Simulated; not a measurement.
Results of a calculation; reference values are marked as such.
Species: Be III. Configuration: 1s1.75 2p0.25 (fractional occupations, a model configuration). Level of theory: non-relativistic Kohn-Sham, r2SCAN, spin-polarised, spherical densities, point nucleus; open shells are filled with parallel spins first; meta-GGA in the generalised Kohn-Sham scheme (a radial shooting solver on a logarithmic mesh with Libxc functionals).

Unscreened Slater integrals over Kohn-Sham orbitals (cm^-1). They are taken over the spin-up orbitals. Empty in this configuration: 2s.

F0(2p,2p): 102370
F2(2p,2p): 48623
F0(2p,1s): 141210
G1(2p,1s): 16688
F0(2p,2s): 99601
G1(2p,2s): 61776
F0(1s,1s): 510110
F0(1s,2s): 136010
G0(1s,2s): 10680
F0(2s,2s): 97837

Derived for the open shells (J is the average intra-shell exchange parameter used in DFT+U). 2p: J = F2/5 = 9725 cm^-1.

The run behind this needed 0.07 s on one thread (processor not recorded).
